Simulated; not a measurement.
The numbers below are computed, except where a source is named.
Neutral einsteinium, configuration [Rn] 5f11 7s2.

Code: a radial shooting solver on a logarithmic mesh with Libxc functionals. Model: Dirac Kohn-Sham, LDA (Slater exchange, Perdew-Wang correlation), spin-unpolarised, spherical densities, finite nucleus; open shells are shared between the two j in proportion to 2j + 1; Fermi nuclear charge, rms radius 5.85 fm (estimated from 0.836 A^(1/3) + 0.57 fm).

Energy parts (eV):
total: -923911.37
kinetic: 1180283.15
electron-nucleus: -2430935.31
Hartree: 341254.86
exchange-correlation: -14514.07

Orbitals (lengths in bohr, moments of r in powers of bohr; r(max) is where P^2 peaks):
orbital,occ.,eigenvalue (eV),r(max),<1/r>,<r^4>,small-component weight
1s1/2,2,-138487.9,0.007073,140.4,1.318e-07,1.51e-01
2s1/2,2,-26615.33,0.04328,36.15,0.00001716,3.62e-02
2p1/2,2,-25776.51,0.03014,36.22,9.534e-06,3.65e-02
2p3/2,4,-20233.34,0.04003,24.82,0.00002061,2.98e-02
3s1/2,2,-6871.292,0.1227,13.03,0.0006094,1.26e-02
3p1/2,2,-6477.900,0.1129,12.97,0.0005075,1.26e-02
3p3/2,4,-5176.457,0.1324,9.936,0.0008875,1.06e-02
3d3/2,4,-4551.958,0.1011,9.844,0.0005504,1.05e-02
3d5/2,6,-4299.716,0.1062,9.283,0.0006424,1.00e-02
4s1/2,2,-1820.992,0.2721,5.596,0.01193,4.70e-03
4p1/2,2,-1637.802,0.2671,5.494,0.01188,4.60e-03
4p3/2,4,-1285.885,0.3041,4.452,0.01953,3.84e-03
4d3/2,4,-994.7627,0.2907,4.281,0.01961,3.62e-03
4d5/2,6,-931.9104,0.3010,4.083,0.02236,3.45e-03
4f5/2,6,-547.9029,0.2513,3.843,0.02108,3.11e-03
4f7/2,8,-530.5539,0.2557,3.769,0.02243,3.04e-03
5s1/2,2,-416.3599,0.5541,2.541,0.1958,1.63e-03
5p1/2,2,-340.8158,0.5654,2.432,0.2264,1.52e-03
5p3/2,4,-249.9149,0.6395,2.031,0.3787,1.24e-03
5d3/2,4,-138.9852,0.6782,1.812,0.5905,1.02e-03
5d5/2,6,-125.5129,0.7017,1.731,0.6876,9.56e-04
6s1/2,2,-57.8666,1.165,1.053,4.887,3.89e-04
6p1/2,2,-35.5269,1.263,0.9311,8.095,3.09e-04
6p3/2,4,-21.7166,1.485,0.7510,17.67,2.11e-04
5f5/2,4.71429,-5.6054,0.8403,1.190,6.817,4.90e-04
7s1/2,2,-4.2214,3.210,0.3256,455.9,3.73e-05
5f7/2,6.28571,-3.8193,0.8586,1.147,9.340,4.60e-04

The highest occupied level is 5f7/2 at -3.819 eV. The density falls to 0.001 e/bohr^3 at r = 5.03 bohr. The electron density at the nucleus is 1.115e+07 e/bohr^3.

Time and hardware: the calculation behind this took 0.19 s of wall time on one thread (processor not recorded).
